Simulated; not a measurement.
Th3+, 87 electrons, occupied as [Rn] 5f1. Calculated with a radial shooting solver on a logarithmic mesh with Libxc functionals: scalar-relativistic Kohn-Sham, r2SCAN, spin-polarised, spherical densities, finite nucleus; open shells are filled with parallel spins first (spin-orbit coupling, left out, can overturn this in heavy ions); meta-GGA in the generalised Kohn-Sham scheme; Fermi nuclear charge, rms radius 5.7848 fm. Some entries of the table are withheld. Estimate them.

| orbital | occ. | eigenvalue (eV) | <r> (bohr) | <r^2> (bohr^2) |
|---|---|---|---|---|
| 1s down | 1 | -110054.7 | 0.01410 | 0.0002786 |
| 1s up | 1 | -110054.6 | 0.01410 | 0.0002786 |
| 2s down | 1 | -20458.85 | 0.05922 | 0.004173 |
| 2s up | 1 | -20458.85 | 0.05922 | 0.004173 |
| 2p down | 3 | -17131.80 | 0.05487 | 0.003690 |
| 2p up | 3 | -17131.80 | 0.05487 | 0.003690 |
| 3s up | 1 | -5155.231 | 0.1526 | 0.02669 |
| 3s down | 1 | -5155.130 | 0.1526 | 0.02669 |
| 3p up | 3 | -4222.693 | 0.1564 | 0.02841 |
| 3p down | 3 | -4222.589 | 0.1564 | 0.02841 |
| 3d up | 5 | -3381.873 | 0.1423 | 0.02365 |
| 3d down | 5 | -3381.796 | 0.1423 | 0.02365 |
| 4s up | 1 | -1317.756 | 0.3317 | 0.1240 |
| 4s down | 1 | -1317.703 | 0.3317 | 0.1241 |
| 4p up | 3 | -1011.679 | 0.3561 | 0.1439 |
| 4p down | 3 | -1011.642 | 0.3561 | 0.1439 |
| 4d up | 5 | -691.8666 | 0.3705 | 0.1580 |
| 4d down | 5 | -691.8237 | 0.3705 | 0.1580 |
| 4f up | 7 | -350.0294 | 0.3704 | 0.1611 |
| 4f down | 7 | -349.9424 | 0.3704 | 0.1611 |
| 5s up | 1 | -305.0056 | 0.6999 | 0.5472 |
| 5s down | 1 | -304.7024 | 0.6994 | 0.5464 |
| 5p up | 3 | -212.0775 | 0.7868 | 0.6945 |
| 5p down | 3 | -211.6250 | 0.7860 | 0.6932 |
| 5d up | 5 | -110.7315 | 0.9330 | (1) |
| 5d down | 5 | -110.0925 | 0.9319 | (2) |
| 6s up | 1 | -66.3345 | 1.551 | 2.683 |
| 6s down | 1 | -65.6355 | 1.556 | 2.701 |
| 6p up | 3 | -43.6535 | 1.864 | 3.883 |
| 6p down | 3 | -43.0844 | 1.870 | 3.910 |
| 5f up | 1 | -22.3998 | 1.567 | 2.978 |
| 5f down | 0 | -21.5701 | 1.564 | 2.966 |

Answer. 
(1) 5d up <r^2> (bohr^2): 0.9898
(2) 5d down <r^2> (bohr^2): 0.9875

Run time: the run behind this took 0.21 s of wall time on one thread (processor not recorded).
